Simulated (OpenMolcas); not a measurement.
Cu2+: moving the ligands

Cu2+ with 6 ligands (cyanide (C-bound)) in octahedral coordination (Oh) at 2.11 Å. A charge of +0.667 e stands 3.2 Å behind each ligand. Ligand basis ANO-RCC-VDZP.
```
Cu    0.0000    0.0000    0.0000
C     2.1100    0.0000    0.0000
N     3.2700    0.0000    0.0000
C     0.0000    2.1100    0.0000
N     0.0000    3.2700    0.0000
C    -2.1100    0.0000    0.0000
N    -3.2700    0.0000    0.0000
C     0.0000   -2.1100    0.0000
N     0.0000   -3.2700    0.0000
C     0.0000    0.0000    2.1100
N     0.0000    0.0000    3.2700
C     0.0000    0.0000   -2.1100
N     0.0000    0.0000   -3.2700
```

- Program: OpenMolcas
- Method: SS-CASPT2, IPEA 0.25 Eh, imaginary shift 0.1 Eh (closed shells correlated: 3s 3p and the ligand valence shells)
- Basis: ANO-RCC-VTZP [6s5p3d2f1g]
- Scalar Hamiltonian: DKH2, point nucleus
- Active space: 9 electrons in 5 orbitals (3d)
- State averaging: 2S+1 = 2 even, 5 roots
- Spin-orbit coupling: state interaction with AMFI integrals over the reference wave functions

Runs around this geometry, states (labels of O, the rotations of Oh). Energies in cm-1 above the lowest state or level, χT in cm3 K/mol; 10Dq is the gap between the two states.

```tsv
R (Å)	Ground state	First state of that spin	10Dq	First gap with spin-orbit (degeneracies)	χT at 300 K
2.01	2E	2T2 20260	20261	19520 (4, 2)	0.440
2.11	2E	2T2 14900	14902	14170 (4, 2)	0.468
2.16	2E	2T2 12820	12824	12100 (4, 2)	0.485
```

Taking |10Dq| as R^-n, n = -ln(12824 / 20261) / ln(2.16 / 2.01) = 6.4 between the shortest and longest distance. The point-charge formula for a cubic d site gives n = 5.

Roots that are degenerate in the reference are averaged as groups; the widest CASPT2 spread within a group is 91 cm-1 (the 3-fold group of multiplicity 2 near 20300 cm-1 above the lowest state of its run, R = 2.01). Shifts and gaps below about the spread of the groups concerned are not significant. Over all roots computed the reference weight is 0.56 in R = 2.01, 0.56 in R = 2.11, 0.56 to 0.57 in R = 2.16; a low but even weight reflects the number of correlated electrons. An orbital doublet at a regular site is open to a Jahn-Teller distortion, which this geometry leaves out. A single d shell leaves out the double-shell effect, which counts most for late 3d ions, where the CASPT2 field can be off either way by tens of per cent. Ligand-to-metal charge-transfer states are missing. With one d shell and no ligand orbital active, 10Dq can be off by tens of per cent for divalent 3d ions, low with halides held by bare charges and at times high in hosts, and the orbital part of g and χT goes as 1/10Dq. No π* orbital is active, which lowers the field, and the bond length is a model value, so 10Dq can be off either way by tens of per cent, and charge-transfer states below the high d-d states are missing. Free-ion shares, where given, are those of the reference states; single-state CASPT2 does not remix them. No measured value stands beside these numbers; the geometry was imposed, not optimised, and the real ion may take another.

Cost: 3 timed runs behind this (inputs of 13 atoms) took 62 to 79 s of wall time each, on one thread of Arm Neoverse V1 or Arm Neoverse V2. Launch command: `OMP_NUM_THREADS=1 MOLCAS_MEM=2457 MOLCAS_PROJECT=a pymolcas a.inp > a.log`. The machines were shared with other jobs, which can slow a run.
